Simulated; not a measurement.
Values are calculated unless marked as measured or tabulated.
Excited configurations of Ra III: one electron is placed in a higher orbital outside [Hg] 6p5. The ground configuration is [Rn]. Code: a radial shooting solver on a logarithmic mesh with Libxc functionals. Model: scalar-relativistic Kohn-Sham, PBEsol, spin-unpolarised, spherical densities, finite nucleus; Fermi nuclear charge, rms radius 5.7211 fm. Excitation = E - E(ground); binding = E(ion) - E, where the ion is the core of charge +3; n* = 3/sqrt(2 binding) in atomic units, and the quantum defect is n - n*.

outer orbital	excitation (eV)	binding (eV)	n*	quantum defect
5f	20.425	13.414	3.021	1.979
6d	17.423	16.416	2.731	3.269
6f	26.605	7.234	4.114	1.886
7s	16.932	16.907	2.691	4.309
7p	21.160	12.679	3.108	3.892
7d	25.412	8.427	3.812	3.188
7f	29.014	4.824	5.038	1.962

The Delta-SCF ionisation energy is 33.839 eV (NIST Atomic Spectra Database: 31 eV, theoretical). Self-interaction in the functional shifts the binding energies and quantum defects, so they are the method's values and not measured ones. Spin polarisation and multiplet splitting are left out, so open shells lie too high by an amount that depends on their filling. Spin-orbit splitting is averaged out at the scalar-relativistic level.

Beside tabulated values, note that spin-unpolarised runs miss the spin-polarisation part of the exchange energy of open shells, and scalar-relativistic runs lack spin-orbit coupling.

Run times: 9 timed runs behind this needed 0.2 to 0.23 s of wall time each (median 0.22 s), on one thread (processor not recorded).
